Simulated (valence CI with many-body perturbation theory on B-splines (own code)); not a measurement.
Results of a calculation; reference values are marked as such.
**Cf⁹³⁺: what the settings do**

Level of theory: relativistic CI+MBPT: three valence electrons over a frozen Dirac-Fock core [He], a basis of 6 s, 6 p, 5 d, 3 f, 1 g functions for each j, with the one-electron correlation potential Σ1, the two-electron term Σ2, the three-electron term Σ3, Breit, model QED; selected CI, second order for the rest, scaled by the run's own slope (own B-spline code, finite nucleus).

No measured spectrum was set against this ion. As an estimate, large intervals hold to a few tenths of a per cent, small ones and those within an open d or f shell to about a per cent.

The reference run has the lowest level (2s^2 2p1/2) J=1/2 and an ionisation energy of 37107.0 eV. Its largest variational space holds 3125 state functions.

Levels are named by their leading jj configuration (3d3/2^4 stands for four electrons in 3d with j = 3/2), which in mixed levels can hold well under half, so a name can repeat and another be missing. Letters in brackets count levels of one name in rising energy.

Changed runs:
A. scale of Σ2 1 → 0.8
B. size limit of the variational space 10000 → 1500; second order for the rest on → off
C. scale of Σ1 1 → 0
D. scale of Σ1 1 → -1 (bad on purpose)

Excitation energies of the reference run in × 10³ cm⁻¹, and shifts in cm⁻¹:

| Level | Reference | A | B | C | D |
| --- | --- | --- | --- | --- | --- |
| (2s 2p1/2^2) J=1/2 | 3671.3 | +594 | +0.1 | +5120 | +10240 |
| (2s^2 2p3/2) J=3/2 | 45190 | +93 | +22 | -4534 | -9068 |
| (2s 2p1/2 2p3/2) J=3/2 [a] | 47780 | +266 | +29 | +530 | +1060 |
| (2s 2p1/2 2p3/2) J=5/2 | 48119 | +383 | +20 | +541 | +1081 |
| (2s 2p1/2 2p3/2) J=3/2 [b] | 49066 | +641 | +31 | +534 | +1067 |
| (2s 2p1/2 2p3/2) J=1/2 | 49082 | +778 | +1.3 | +536 | +1072 |
| (2p1/2^2 2p3/2) J=3/2 | 52795 | +1290 | +28 | +5559 | +11117 |
| (2s 2p3/2^2) J=5/2 | 93134 | +277 | +15 | -4100 | -8199 |
| (2s 2p3/2^2) J=1/2 | 94464 | +350 | +1.1 | -4111 | -8222 |
| (2s 2p3/2^2) J=3/2 | 94472 | +693 | +42 | -4103 | -8206 |
| (2p1/2 2p3/2^2) J=3/2 | 97349 | +974 | +37 | +1065 | +2129 |
| (2p1/2 2p3/2^2) J=5/2 | 97497 | +897 | +5.5 | +1068 | +2136 |
| Ionisation energy (eV) | 37107.0 | +0.024 | 0 | -0.9 | -1.7 |

Timing: 5 timed runs behind this took 2 to 3.5 s of wall time each (median 3.2 s), on one thread of Intel Xeon 6975P-C (Granite Rapids). The hosts were shared with other jobs.
